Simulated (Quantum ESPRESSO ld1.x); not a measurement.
Species: Cf LXXV. Configuration: [Ar] 3d6 (the NIST ground configuration). All-electron calculation, Dirac Kohn-Sham, LDA (Slater exchange, VWN5 correlation), spin-unpolarised, spherical densities, point nucleus; open shells fill j = l - 1/2 first. Program: ld1.x of Quantum ESPRESSO 7.5.

Normalised radial functions P(r) = r R(r) (large component), r in bohr:

r,3p1/2,3p3/2
0.001348,0.1966,0.0267
0.001673,0.2379,0.0393
0.002077,0.2893,0.0577
0.002577,0.3536,0.0842
0.003199,0.4339,0.1222
0.00397,0.5341,0.1759
0.004927,0.6580,0.2509
0.006115,0.8091,0.3536
0.00759,0.9891,0.4909
0.009344,1.1877,0.6614
0.0116,1.4113,0.8804
0.01439,1.6319,1.1366
0.01786,1.8123,1.4099
0.02217,1.8948,1.6586
0.02752,1.8032,1.8129
0.03415,1.4553,1.7774
0.04238,0.7922,1.4484
0.0526,-0.1747,0.7563
0.06529,-1.3165,-0.2717
0.08103,-2.3737,-1.4557
0.1006,-3.0230,-2.4686
0.1238,-3.0454,-2.9490
0.1537,-2.4634,-2.7578
0.1907,-1.5648,-2.0092
0.2367,-0.7515,-1.1112
0.2938,-0.2581,-0.4450
0.3646,-0.0590,-0.1208
0.4525,-0.0082,-0.0204

3p1/2: eigenvalue -11488.8 eV, 1 radial node at r = 0.0508 bohr, <r> = 0.120 bohr, 90 % of the charge inside 0.182 bohr. 3p3/2: eigenvalue -10134.8 eV, 1 radial node at r = 0.0620 bohr, <r> = 0.138 bohr, 90 % of the charge inside 0.206 bohr.

Run time: the calculation behind this took 0.6 s of wall time on one thread (processor not recorded).
